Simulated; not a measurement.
All-electron atom: Xe IV in [Kr] 4d10 5s2 5p1 6p2 (not the ground configuration).

All-electron calculation, scalar-relativistic Kohn-Sham, PBE, spin-polarised, spherical densities, finite nucleus; open shells are filled with parallel spins first (spin-orbit coupling, left out, can overturn this in heavy ions); Fermi nuclear charge, rms radius 4.7859 fm. Program: a radial shooting solver on a logarithmic mesh with Libxc functionals.

Energy parts (hartree):
part                        energy
total                  -7442.87131
kinetic                 7826.72661
electron-nucleus      -17931.30478
Hartree                 2846.78283
exchange-correlation    -185.07597

Orbitals (lengths in bohr, moments of r in powers of bohr; r(max) is where P^2 peaks):
orbital  occ.  eigenvalue (hartree)      <r^4>      <r^2>   r(max)      <r>
1s up       1             -1264.813  2.434e-06  0.0009638  0.01716  0.02666
1s down     1             -1264.809  2.434e-06  0.0009638  0.01716  0.02666
2s up       1             -198.2808  0.0004121    0.01549  0.09696   0.1146
2s down     1             -198.2793  0.0004121    0.01549  0.09696   0.1146
2p up       3             -178.0994  0.0002986    0.01228  0.07780   0.1003
2p down     3             -178.0968  0.0002986    0.01228  0.07780   0.1003
3s up       1             -41.89951    0.01747     0.1073   0.2789   0.3064
3s down     1             -41.89684    0.01747     0.1072   0.2789   0.3064
3p up       3             -35.38027    0.01832     0.1074   0.2728   0.3043
3p down     3             -35.37721    0.01832     0.1074   0.2728   0.3043
3d up       5             -25.71158    0.01582    0.09324   0.2259   0.2808
3d down     5             -25.70866    0.01581    0.09323   0.2259   0.2808
4s up       1              -8.92454     0.4906     0.5787   0.6607   0.7160
4s down     1              -8.91789     0.4894     0.5783   0.6608   0.7158
4p up       3              -6.85735     0.6644     0.6632   0.6929   0.7634
4p down     3              -6.85010     0.6609     0.6620   0.6930   0.7629
4d up       5              -3.83871      1.280     0.8788   0.7468   0.8692
4d down     5              -3.82759      1.258     0.8726   0.7466   0.8665
5s up       1              -2.19061      14.43      3.175    1.552    1.686
5s down     1              -2.13931      14.55      3.183    1.546    1.687
5p up       1              -1.66371      24.43      4.087    1.733    1.908
5p down     0              -1.61329      24.70      4.117    1.733    1.916
6p up       2              -0.69889      412.6      17.47    3.867    3.973

The highest occupied level is 6p up at -19.018 eV. The configuration is held as typed, so some empty levels lie below it. Spin moment in Bohr magnetons: 3.

The run behind this needed 0.22 s (wall time) on one thread of Arm Neoverse V2. The host was shared with other jobs.
